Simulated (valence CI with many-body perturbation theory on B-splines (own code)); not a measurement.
Hs93+: electric-dipole lines

Calculated by relativistic CI+MBPT: five valence electrons over a frozen Dirac-Fock core [Ne], a basis of 11 s, 11 p, 10 d, 8 f, 5 g, 2 h functions for each j, with the one-electron correlation potential Σ1, the two-electron term Σ2, the three-electron term Σ3, Breit, model QED; selected CI, second order for the rest, scaled by the run's own slope (own B-spline code, finite nucleus).

The last digits are not significant, and no measured levels were compared; by estimate large intervals hold to a few tenths of a per cent, small ones and those within an open d or f shell to about a per cent. Among the levels kept, up to 3800 cm⁻¹ of a level comes from second order outside the variational space, and about a tenth of that is noise between levels of different J, which matters for small intervals.

Lines 151 to 200 of 573 in falling wavelength, among levels below 461.79 Ry, chosen from the strongest by gf and those to the six lowest levels. Wavelengths and rates use the calculated energies. Electric multipoles are in the length gauge, E1 and E2 with the static RPA response of the core. Weak lines are less certain than strong ones. Lines between different terms over intervals too small for the method are left out, as are lines whose strength nearly cancels. The highest levels of a list are the least certain.

Levels are named by their leading jj configuration (3d3/2^4 stands for four electrons in 3d with j = 3/2), which in mixed levels can hold well under half, so a name can repeat and another be missing. Letters in brackets count levels of one name in rising energy.

```tsv
λ vac (Å)	Upper	Lower	A (s⁻¹)	log gf	Branch %
14.08	(3s^2 3p1/2 3d5/2^2) J=1/2	(3s^2 3p1/2 3p3/2 3d5/2) J=3/2 [b]	4.28e+12	-0.59	68.7
14.07	(3s 3p1/2^2 3d5/2^2) J=1/2	(3s 3p1/2^2 3p3/2 3d5/2) J=3/2 [b]	2.96e+12	-0.75	48.5
14.07	(3s^2 3p1/2 3d5/2^2) J=3/2	(3s^2 3p1/2 3p3/2 3d5/2) J=5/2 [a]	7.25e+11	-1.07	12.3
14.07	(3s^2 3p3/2 3d3/2 3d5/2) J=3/2 [c]	(3s^2 3p3/2^2 3d3/2) J=1/2	2.80e+12	-0.48	1.2
14.06	(3s^2 3p3/2 3d3/2 3d5/2) J=7/2 [c]	(3s^2 3p3/2^2 3d3/2) J=5/2	3.90e+12	-0.03	2.2
14.06	(3s 3p1/2^2 3d3/2 3d5/2) J=3/2 [a]	(3s 3p1/2^2 3p3/2 3d3/2) J=3/2 [a]	6.15e+11	-1.14	22.7
14.05	(3s^2 3p3/2^2 3d5/2) J=5/2 [b]	(3s^2 3p3/2^3) J=3/2	5.71e+12	0.01	92.4
14.05	(3s^2 3p1/2 3p3/2 3d5/2) J=5/2 [b]	(3s^2 3p1/2 3p3/2^2) J=3/2	4.08e+12	-0.14	82.3
14.04	(3s 3p1/2 3p3/2^2 3d5/2) J=3/2 [b]	(3s 3p1/2 3p3/2^3) J=3/2 [a]	1.22e+12	-0.84	3.6
14.04	(3s^2 3p1/2 3d3/2 3d5/2) J=7/2 [b]	(3s^2 3p1/2 3p3/2 3d3/2) J=5/2 [b]	2.56e+12	-0.22	1.4
14.03	(3s 3p1/2^2 3d5/2^2) J=1/2	(3s 3p1/2^2 3p3/2 3d5/2) J=1/2	1.33e+12	-1.11	21.8
14.01	(3s 3p1/2 3p3/2^2 3d5/2) J=5/2 [e]	(3s 3p1/2 3p3/2^3) J=5/2	1.23e+12	-0.66	2.5
14.01	(3s^2 3p1/2 3d5/2^2) J=5/2	(3s^2 3p1/2 3p3/2 3d5/2) J=5/2 [a]	3.00e+12	-0.28	54.8
14.01	(3s 3p1/2 3p3/2^2 3d5/2) J=3/2 [e]	(3s 3p1/2 3p3/2^3) J=1/2	2.88e+12	-0.47	2.9
13.98	(3s^2 3p1/2 3d5/2^2) J=3/2	(3s^2 3p1/2 3p3/2 3d5/2) J=3/2 [a]	3.37e+12	-0.40	57.1
13.98	(3s 3p1/2^2 3d5/2^2) J=5/2	(3s 3p1/2^2 3p3/2 3d5/2) J=5/2	3.00e+12	-0.28	56.4
13.96	(3s^2 3p1/2 3d3/2 3d5/2) J=5/2 [b]	(3s^2 3p1/2 3p3/2 3d3/2) J=3/2 [a]	4.68e+11	-1.09	4.3
13.95	(3s^2 3p1/2 3p3/2 3d5/2) J=3/2 [b]	(3s^2 3p1/2 3p3/2^2) J=5/2	3.40e+11	-1.40	11.3
13.94	(3s 3p1/2^2 3d5/2^2) J=3/2	(3s 3p1/2^2 3p3/2 3d5/2) J=3/2 [a]	1.97e+12	-0.64	35.7
13.93	(3s 3p1/2^2 3p3/2 3d5/2) J=7/2 [b]	(3s 3p1/2^2 3p3/2^2) J=5/2	1.12e+12	-0.58	4.0
13.93	(3s^2 3p3/2 3d3/2 3d5/2) J=3/2 [c]	(3s^2 3p3/2^2 3d3/2) J=3/2 [a]	9.51e+11	-0.96	0.4
13.93	(3s 3p1/2^2 3d3/2 3d5/2) J=7/2 [b]	(3s 3p1/2^2 3p3/2 3d3/2) J=7/2	3.03e+11	-1.15	11.0
13.92	(3s 3p1/2 3p3/2^2 3d5/2) J=5/2 [c]	(3s 3p1/2 3p3/2^3) J=3/2 [a]	2.04e+12	-0.45	3.9
13.91	(3s^2 3p1/2 3d5/2^2) J=7/2	(3s^2 3p1/2 3p3/2 3d5/2) J=7/2 [a]	1.46e+12	-0.47	26.3
13.90	(3s^2 3p3/2 3d3/2 3d5/2) J=5/2 [c]	(3s^2 3p3/2^2 3d3/2) J=5/2	9.67e+11	-0.77	0.5
13.90	(3s 3p1/2^2 3d5/2^2) J=9/2	(3s 3p1/2^2 3p3/2 3d5/2) J=9/2	1.31e+12	-0.42	27.5
13.86	(3s^2 3p3/2 3d3/2 3d5/2) J=9/2 [b]	(3s^2 3p3/2^2 3d3/2) J=7/2	4.27e+12	0.09	2.9
13.85	(3s^2 3p3/2 3d3/2 3d5/2) J=5/2 [d]	(3s^2 3p3/2^2 3d3/2) J=3/2 [a]	4.24e+11	-1.14	0.3
13.77	(3s 3p1/2^2 3d3/2 3d5/2) J=5/2 [b]	(3s 3p1/2^2 3p3/2 3d3/2) J=5/2 [a]	6.42e+11	-0.96	23.3
13.70	(3s^2 3p1/2 3p3/2 3d5/2) J=3/2 [b]	(3s^2 3p1/2 3p3/2^2) J=3/2	1.55e+09	-3.76	0.1
13.65	(3s^2 3p1/2 3p3/2 3d5/2) J=1/2	(3s^2 3p1/2 3p3/2^2) J=3/2	3.18e+11	-1.75	8.5
7.959	(3s^2 3p1/2 3p3/2^2) J=5/2	(3s^2 3p1/2^2 3d5/2) J=5/2	1.82e+09	-3.98	2.4
6.072	(3s^2 3p1/2 3p3/2^2) J=5/2	(3s^2 3p1/2^2 3d3/2) J=3/2	4.15e+10	-2.86	53.8
5.487	(3s 3p1/2^2 3p3/2 3d3/2) J=7/2	(3s^2 3p1/2^2 3d5/2) J=5/2	1.91e+11	-2.16	60.2
5.432	(3s 3p1/2^2 3p3/2 3d3/2) J=3/2 [b]	(3s^2 3p1/2^2 3d5/2) J=5/2	2.04e+10	-3.44	0.2
5.430	(3s^2 3p1/2 3d3/2^2) J=5/2	(3s^2 3p1/2^2 3d5/2) J=5/2	2.11e+10	-3.25	0.3
5.323	(3s 3p1/2^2 3p3/2 3d3/2) J=5/2 [b]	(3s^2 3p1/2^2 3d5/2) J=5/2	1.27e+10	-3.49	0.0
5.158	(3s^2 3p1/2 3d3/2^2) J=3/2	(3s^2 3p1/2^2 3d5/2) J=5/2	2.28e+10	-3.44	0.0
4.662	(3s 3p1/2 3p3/2^2 3d5/2) J=7/2 [a]	(3s^2 3p1/2 3p3/2 3d5/2) J=5/2 [b]	6.76e+12	-0.75	28.0
4.622	(3s 3p1/2 3p3/2^2 3d3/2) J=5/2 [b]	(3s^2 3p1/2 3p3/2 3d3/2) J=3/2 [c]	8.30e+12	-0.80	8.4
4.614	(3s 3p1/2 3p3/2^2 3d5/2) J=9/2 [b]	(3s^2 3p1/2 3p3/2 3d5/2) J=7/2 [b]	8.03e+12	-0.59	40.5
4.600	(3s 3p1/2 3p3/2^3) J=3/2 [a]	(3s^2 3p1/2 3p3/2^2) J=1/2	1.19e+12	-1.82	3.5
4.584	(3s 3p1/2 3p3/2^2 3d5/2) J=9/2 [a]	(3s^2 3p1/2 3p3/2 3d5/2) J=7/2 [a]	1.97e+13	-0.21	95.0
4.584	(3s 3p1/2 3p3/2^2 3d3/2) J=5/2 [a]	(3s^2 3p1/2 3p3/2 3d3/2) J=3/2 [b]	5.59e+12	-0.98	24.1
4.584	(3s 3p1/2 3p3/2^2 3d3/2) J=5/2 [c]	(3s^2 3p1/2 3p3/2 3d3/2) J=3/2 [c]	5.30e+12	-1.00	3.8
4.582	(3s 3p1/2 3p3/2^2 3d5/2) J=1/2 [b]	(3s^2 3p1/2 3p3/2 3d5/2) J=3/2 [b]	1.48e+13	-1.03	50.0
4.575	(3s 3p1/2 3p3/2^2 3d3/2) J=1/2 [a]	(3s^2 3p1/2 3p3/2 3d3/2) J=1/2 [a]	1.66e+13	-0.98	60.1
4.574	(3s 3p1/2 3p3/2^2 3d3/2) J=7/2 [b]	(3s^2 3p1/2 3p3/2 3d3/2) J=5/2 [b]	2.95e+12	-1.13	3.9
4.574	(3s 3p1/2 3p3/2^2 3d3/2) J=3/2 [a]	(3s^2 3p1/2 3p3/2 3d3/2) J=3/2 [a]	9.41e+12	-0.93	53.4
4.573	(3s 3p1/2 3p3/2^2 3d5/2) J=7/2 [a]	(3s^2 3p1/2 3p3/2 3d5/2) J=7/2 [a]	1.41e+13	-0.45	58.3
```

Question: How does gf follow from A for the line at 4.582 Å?

Answer: gf = 1.4992 × (2J+1)_upper × A / σ², with σ = 21824547 cm⁻¹ and 2J+1 = 2: gf = 0.0932.

Cost: the run behind this took 2.5 min of wall time on one thread of Arm Neoverse V1. The host was shared, so the time is rough.
